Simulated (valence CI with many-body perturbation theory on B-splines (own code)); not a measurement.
## E1 transitions of Og⁸⁶⁺

Method: relativistic CI+MBPT: four valence electrons over a frozen Dirac-Fock core [Ar] 3d10, radial functions for each j: 11 s, 11 p, 9 d, 7 f, 5 g, 2 h, 1 i, with the one-electron correlation potential Σ1 (screened to all orders), the two-electron term Σ2, the three-electron term Σ3, Breit, model QED; selected single and double excitations, second order for the rest (own B-spline code, finite nucleus).

No measured spectrum was set against this ion. As an estimate, large intervals hold to a few tenths of a per cent, small ones and those within an open d or f shell to about a per cent. The list stops below the first excitations out of the core. The start configuration was taken from a lighter ion of the sequence.

Lines 1 to 50 of 283 in falling wavelength, among levels below 28030 × 10³ cm⁻¹, chosen from the strongest by gf and those to the six lowest levels. Wavelengths and rates use the calculated energies. Electric multipoles are in the length gauge, E1 and E2 with the static RPA response of the core. Weak lines are less certain than strong ones. Lines between different terms over intervals too small for the method are left out, as are lines whose strength nearly cancels. The highest levels of a list are the least certain.

Levels are named by their leading jj configuration (3d3/2^4 stands for four electrons in 3d with j = 3/2), which in mixed levels can hold well under half, so a name can repeat and another be missing. Letters in brackets count levels of one name in rising energy.

```
λ vac (Å)                           Upper                           Lower   A (s⁻¹)  log gf  Branch %
    68.18  (4s 4p1/2 4p3/2 4d3/2) J=3 [a]          (4s^2 4p3/2 4d3/2) J=2  1.42e+10   -1.16       0.5
    64.85  (4s 4p1/2 4p3/2 4d5/2) J=4 [a]          (4s^2 4p3/2 4d5/2) J=4  9.53e+09   -1.27       1.9
    63.32      (4s 4p1/2 4p3/2 4d3/2) J=4          (4s^2 4p3/2 4d3/2) J=3  3.76e+10   -0.69      13.3
    63.29          (4s 4p1/2^2 4d3/2) J=2          (4s^2 4p1/2 4d3/2) J=1  3.40e+10   -0.99      14.3
    61.95       (4p1/2^2 4p3/2 4d3/2) J=3  (4s 4p1/2 4p3/2 4d3/2) J=2 [d]  2.48e+10   -1.00       0.1
    60.90  (4s 4p1/2 4p3/2 4d5/2) J=4 [b]          (4s^2 4p3/2 4d5/2) J=3  1.27e+10   -1.20       0.1
    58.79  (4s 4p1/2 4p3/2 4d5/2) J=3 [a]          (4s^2 4p3/2 4d5/2) J=2  1.31e+10   -1.32       0.3
    58.73      (4s 4p1/2 4p3/2 4d5/2) J=5          (4s^2 4p3/2 4d5/2) J=4  4.91e+10   -0.55      88.3
    58.64          (4s 4p1/2^2 4f5/2) J=2          (4s^2 4p1/2 4f5/2) J=2  2.05e+10   -1.28       0.8
    58.53  (4s 4p1/2 4p3/2 4d3/2) J=2 [b]          (4s^2 4p3/2 4d3/2) J=2  3.89e+10   -1.00       0.1
    57.79  (4s 4p1/2 4p3/2 4d3/2) J=1 [b]          (4s^2 4p3/2 4d3/2) J=0  3.73e+10   -1.25       0.1
    57.66          (4s 4p1/2 4p3/2^2) J=3              (4s^2 4p3/2^2) J=2  5.08e+10   -0.75       0.4
    57.64  (4s 4p1/2 4p3/2 4d5/2) J=4 [c]          (4s^2 4p3/2 4d5/2) J=3  3.93e+10   -0.75       0.1
    57.60          (4s 4p1/2^2 4f5/2) J=3          (4s^2 4p1/2 4f5/2) J=2  6.32e+10   -0.66       2.8
    57.56          (4s 4p1/2^2 4p3/2) J=2          (4s^2 4p1/2 4p3/2) J=2  4.52e+10   -0.95      47.4
    57.37  (4s 4p1/2 4p3/2 4d3/2) J=3 [b]          (4s^2 4p3/2 4d3/2) J=2  2.72e+10   -1.03       0.0
    57.08          (4s 4p1/2^2 4d5/2) J=3          (4s^2 4p1/2 4d5/2) J=3  4.43e+10   -0.82       1.5
    56.96  (4s 4p1/2 4p3/2 4d3/2) J=2 [c]          (4s^2 4p3/2 4d3/2) J=1  2.93e+10   -1.15       0.0
    56.69  (4s 4p1/2 4p3/2 4d5/2) J=3 [b]          (4s^2 4p3/2 4d5/2) J=2  4.20e+10   -0.85       0.3
    56.67  (4s 4p1/2 4p3/2 4d3/2) J=1 [c]          (4s^2 4p3/2 4d3/2) J=1  5.94e+10   -1.07       0.1
    56.33          (4s 4p1/2^2 4d5/2) J=3          (4s^2 4p1/2 4d5/2) J=2  5.99e+10   -0.70       2.1
    56.21  (4s 4p1/2 4p3/2 4d3/2) J=3 [c]          (4s^2 4p3/2 4d3/2) J=3  6.34e+10   -0.68       0.1
    56.21          (4s 4p1/2^2 4f7/2) J=4          (4s^2 4p1/2 4f7/2) J=4  4.95e+10   -0.68       5.4
    56.16       (4p1/2^2 4p3/2 4d3/2) J=2  (4s 4p1/2 4p3/2 4d3/2) J=3 [b]  3.77e+10   -1.05       0.2
    56.00  (4s 4p1/2 4p3/2 4d5/2) J=1 [a]          (4s^2 4p3/2 4d5/2) J=2  3.80e+10   -1.27       0.9
    55.91          (4s 4p1/2^2 4f7/2) J=4          (4s^2 4p1/2 4f7/2) J=3  8.69e+10   -0.44       9.5
    55.89           (4p1/2^2 4p3/2^2) J=2      (4s 4p1/2 4p3/2^2) J=2 [b]  4.51e+10   -0.98       0.1
    55.88  (4s 4p1/2 4p3/2 4d5/2) J=1 [c]          (4s^2 4p3/2 4d5/2) J=1  6.02e+10   -1.07       0.3
    55.80           (4p1/2^2 4p3/2^2) J=2      (4s 4p1/2 4p3/2^2) J=1 [a]  2.05e+10   -1.32       0.0
    55.78          (4s 4p1/2^2 4p3/2) J=2          (4s^2 4p1/2 4p3/2) J=1  5.00e+10   -0.93      52.5
    55.43      (4s 4p1/2 4p3/2^2) J=1 [a]              (4s^2 4p3/2^2) J=0  3.46e+10   -1.32       0.1
    55.27  (4s 4p1/2 4p3/2 4d5/2) J=2 [c]          (4s^2 4p3/2 4d5/2) J=1  6.12e+10   -0.85       0.1
    55.15          (4s 4p1/2^2 4d3/2) J=1          (4s^2 4p1/2 4d3/2) J=2  9.76e+10   -0.87      46.7
    55.12       (4p1/2^2 4p3/2 4d3/2) J=0  (4s 4p1/2 4p3/2 4d3/2) J=1 [b]  1.45e+11   -1.18       0.5
    55.09       (4p1/2^2 4p3/2 4d3/2) J=2  (4s 4p1/2 4p3/2 4d3/2) J=2 [b]  5.35e+10   -0.91       0.2
    54.97       (4p1/2^2 4p3/2 4d3/2) J=1  (4s 4p1/2 4p3/2 4d3/2) J=1 [c]  7.64e+10   -0.98       0.2
    54.97          (4s 4p1/2^2 4f5/2) J=2          (4s^2 4p1/2 4f5/2) J=3  1.01e+11   -0.64       4.0
    54.91  (4s 4p1/2 4p3/2 4d5/2) J=2 [b]          (4s^2 4p3/2 4d5/2) J=2  5.33e+10   -0.92       0.4
    54.76       (4p1/2^2 4p3/2 4d3/2) J=3  (4s 4p1/2 4p3/2 4d3/2) J=3 [c]  7.95e+10   -0.60       0.2
    54.71       (4p1/2^2 4p3/2 4d3/2) J=1  (4s 4p1/2 4p3/2 4d3/2) J=2 [c]  6.31e+10   -1.07       0.2
    54.21          (4s 4p1/2^2 4f7/2) J=3          (4s^2 4p1/2 4f7/2) J=4  1.01e+11   -0.51       9.8
    54.05          (4s 4p1/2^2 4f5/2) J=3          (4s^2 4p1/2 4f5/2) J=3  6.07e+10   -0.73       2.7
    53.93          (4s 4p1/2^2 4f7/2) J=3          (4s^2 4p1/2 4f7/2) J=3  3.05e+10   -1.03       3.0
    53.33          (4s 4p1/2^2 4d5/2) J=2          (4s^2 4p1/2 4d5/2) J=3  1.07e+11   -0.64       3.4
    53.18          (4s 4p1/2^2 4d3/2) J=2          (4s^2 4p1/2 4d3/2) J=2  7.25e+10   -0.81      30.5
    53.16  (4s 4p1/2 4p3/2 4d5/2) J=3 [d]          (4s^2 4p3/2 4d5/2) J=3  6.20e+10   -0.74       0.1
    52.76  (4s 4p1/2 4p3/2 4d5/2) J=4 [b]          (4s^2 4p3/2 4d5/2) J=4  4.23e+10   -0.80       0.3
    52.75           (4p1/2^2 4p3/2^2) J=0      (4s 4p1/2 4p3/2^2) J=1 [b]  1.25e+11   -1.28       0.2
    52.68          (4s 4p1/2^2 4d5/2) J=2          (4s^2 4p1/2 4d5/2) J=2  3.03e+10   -1.20       1.0
    52.51  (4s 4p1/2 4p3/2 4d5/2) J=2 [d]          (4s^2 4p3/2 4d5/2) J=3  8.13e+10   -0.77       0.2
```

Question: How does gf follow from A for the line at 60.90 Å?

Answer: gf = 1.4992 × (2J+1)_upper × A / σ², with σ = 1642010 cm⁻¹ and 2J+1 = 9: gf = 0.0634.

The run behind this needed 3.7 min on one thread of Arm Neoverse V2. The host was shared with other jobs.
